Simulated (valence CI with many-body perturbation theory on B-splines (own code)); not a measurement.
Results of a calculation; reference values are marked as such.
# No⁹⁵⁺: input, log and results

The program does CI of the valence electrons with many-body perturbation theory for a frozen closed Dirac-Fock core.

Command, and the settings that its task file holds:

```sh
python run_cv.py task.json out
```

```
atom No  Z=102  mass_number=259  rms_radius_fm=5.8989
core [He]
valence 2s2 2p3
avg = 1
basis = S
breit = 1
cap = 10000
capref = 1200
cscale = 1
de = 0.0
dress = 0
eps = 2e-08
extrap = 1
h = 0.27
hh = 1
l2 = 3
lcore = 6
maxit = 60
n2 = 5
natural = 1
nlev = 20
nno = [3, 3, 3, 2, 1]
nroot = 26
ns = 3
nsp = [3, 3, 2, 1, 0]
pt2 = 1
qed = 1
rpa = 1
s1 = 0.9
s2 = 1
s3 = 1
screen = 1
tol = 2e-05
whole = 1
```

Log. The first blocks belong to the next ion, which gives the ionisation energy. Fields: 2J, parity (1 odd), roots, reference size, generating configurations, candidates as configurations/state functions, variational space P, stored matrix elements, Davidson steps; e2 is the range of second-order energies in hartree. The first line gives the box (bohr), its intervals, the orbitals and the steps of their self-consistent field. Window is the range of levels sought, series limit the energy at which the first omitted orbital would enter, core excitation an estimate of the first excitation out of the core, left out the lowest levels not solved, and shifts from estimates the range by which levels moved from their first estimate, all in cm⁻¹.

```
rmax 0.6 intervals 51 orbitals 36 references ['2s2 2p3', '2s 2p4', '2p5'] scf 2 t 0.3
2J=0 par=0 roots 2 ref 28 generators 3 cand 1153/1578 P 714/1000 nnz 0 it 0
2J=0 par=0 roots 2 ref 28 generators 3 cand 465/606 P 925/1316 nnz 0 it 4
   second order: generators 4 cand 254/290 e2 -0.00000 -0.00000
reference levels 474, estimated 279, window 185506531 1/cm; series limit 222127898, core excitation 988649992
2J=3 par=1 roots 10 ref 87 generators 8 cand 5028/25003 P 1359/5020 nnz 2.2e+06 it 5
2J=3 par=1 roots 10 ref 87 generators 10 cand 5407/32575 P 2315/9998 nnz 7.1e+06 it 5
   second order: generators 15 cand 7134/55958 e2 -0.00690 -0.00214
2J=5 par=1 roots 4 ref 72 generators 4 cand 4492/32439 P 1039/4010 nnz 1.7e+06 it 5
2J=5 par=1 roots 4 ref 72 generators 5 cand 4461/33223 P 1981/10000 nnz 8.1e+06 it 5
   second order: generators 8 cand 5223/43533 e2 -0.00813 -0.00268
2J=1 par=1 roots 7 ref 58 generators 7 cand 4772/18070 P 1375/3572 nnz 1e+06 it 5
2J=1 par=1 roots 7 ref 58 generators 8 cand 4625/18050 P 3047/9997 nnz 6.5e+06 it 5
   second order: generators 15 cand 5757/28245 e2 -0.00257 -0.00030
2J=5 par=0 roots 6 ref 52 generators 7 cand 6181/41362 P 1045/3569 nnz 1.4e+06 it 5
2J=5 par=0 roots 6 ref 52 generators 8 cand 6144/42252 P 2222/9993 nnz 7.5e+06 it 5
   second order: generators 13 cand 7240/68535 e2 -0.00794 -0.00341
2J=1 par=0 roots 8 ref 48 generators 8 cand 4754/17998 P 1378/3565 nnz 1.1e+06 it 5
2J=1 par=0 roots 8 ref 48 generators 8 cand 4356/16980 P 3093/9997 nnz 6.5e+06 it 5
   second order: generators 15 cand 5531/26695 e2 -0.00315 -0.00028
2J=3 par=0 roots 9 ref 64 generators 6 cand 5158/25495 P 1087/4004 nnz 1.7e+06 it 5
2J=3 par=0 roots 9 ref 64 generators 7 cand 5119/26055 P 2271/9994 nnz 7.4e+06 it 8
   second order: generators 12 cand 6298/47829 e2 -0.00589 -0.00331
2J=7 par=1 roots 1 ref 44 generators 1 cand 1647/13882 P 885/3545 nnz 1.3e+06 it 5
2J=7 par=1 roots 1 ref 44 generators 3 cand 3560/31903 P 1772/10000 nnz 1.2e+07 it 5
   second order: generators 4 cand 3427/30574 e2 -0.00007 -0.00007
left out: unestimated 261598803, estimated 202894623, shifts from estimates -52 to 243
```

What became of the run, and why?

It gave no result: the setting left no core shell for the response of the core. The program said: "need at least one array to concatenate".

The calculation behind this lasted 6.9 s of wall time on one thread of Arm Neoverse V2. The host was shared with other jobs, which can slow a run.
